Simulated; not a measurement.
Species: Md I. Configuration: [Rn] 5f13 7s2.

Method: scalar-relativistic Kohn-Sham, PBEsol, spin-polarised, spherical densities, finite nucleus; open shells are filled with parallel spins first (spin-orbit coupling, left out, can overturn this in heavy ions); Fermi nuclear charge, rms radius 5.89 fm (estimated from 0.836 A^(1/3) + 0.57 fm); computed with a radial shooting solver on a logarithmic mesh with Libxc functionals.

Energy parts (eV):
part                       energy
total                  -968731.66
kinetic                1190065.39
electron-nucleus      -2499783.28
Hartree                 356029.04
exchange-correlation    -15042.81

Orbitals (lengths in bohr, moments of r in powers of bohr; r(90%) holds 90 % of the orbital's charge):
orbital  occ.  eigenvalue (eV)   <1/r>      <r^2>  r(90%)
1s up       1        -146164.2   146.7  0.0001989  0.0221
1s down     1        -146164.2   146.7  0.0001989  0.0221
2s up       1        -28360.97   34.65   0.002932  0.0778
2s down     1        -28360.96   34.65   0.002932  0.0778
2p up       3        -22694.01   27.27   0.002775  0.0779
2p down     3        -22694.01   27.27   0.002775  0.0779
3s up       1        -7365.778   12.64    0.01884   0.189
3s down     1        -7365.631   12.64    0.01884   0.189
3p up       3        -5825.346   10.60    0.02106   0.202
3p down     3        -5825.190   10.60    0.02106   0.202
3d up       5        -4676.037   9.712    0.01770   0.190
3d down     5        -4675.912   9.712    0.01770   0.190
4s up       1        -1971.927   5.542    0.08524   0.393
4s down     1        -1971.829   5.541    0.08524   0.393
4p up       3        -1470.703   4.739     0.1024   0.433
4p down     3        -1470.618   4.739     0.1024   0.433
4d up       5        -1032.857   4.272     0.1106   0.457
4d down     5        -1032.762   4.272     0.1106   0.457
4f up       7        -592.7860   3.933     0.1041   0.459
4f down     7        -592.6418   3.933     0.1041   0.459
5s up       1        -453.8571   2.573     0.3456   0.783
5s down     1        -453.4264   2.574     0.3454   0.783
5p up       3        -292.4343   2.177     0.4484   0.897
5p down     3        -291.8977   2.178     0.4481   0.897
5d up       5        -141.8041   1.829     0.6043    1.06
5d down     5        -141.1971   1.830     0.6041    1.06
5f up       7          -5.7279   1.246      1.483    1.76
5f down     6          -5.1654   1.241      1.510    1.77
6s up       1         -62.0435   1.083      1.688    1.75
6s down     1         -61.5346   1.081      1.693    1.75
6p up       3         -25.5286  0.8163      2.845    2.31
6p down     3         -25.1847  0.8135      2.864    2.32
6d up       0          -0.4198  0.3298      24.65    7.56
7s up       1          -4.1223  0.3293      16.35    5.63
7s down     1          -4.0852  0.3277      16.50    5.66

The highest occupied level is 7s down at -4.085 eV. The spin density at the nucleus is 0.30 e/bohr^3 (1s 0.01, 2s -0.93, 3s -5.39, 4s 4.62, 5s -16.72, 6s 15.06, 7s 3.65). Summed over all electrons, <r^2> = 85.95 bohr^2, which gives a Langevin (diamagnetic) susceptibility term of -68.1 x 10^-6 cm^3/mol. For comparison, the ionisation energy in NIST's Atomic Spectra Database is 6.6 eV (semi-empirical). In exact Kohn-Sham theory the highest level is minus the ionisation energy, but local and semilocal functionals leave it too shallow, through self-interaction and a potential that decays too fast; potentials with the right tail come closer.

Cost: the run behind this took 0.43 s of wall time on one thread (processor not recorded).
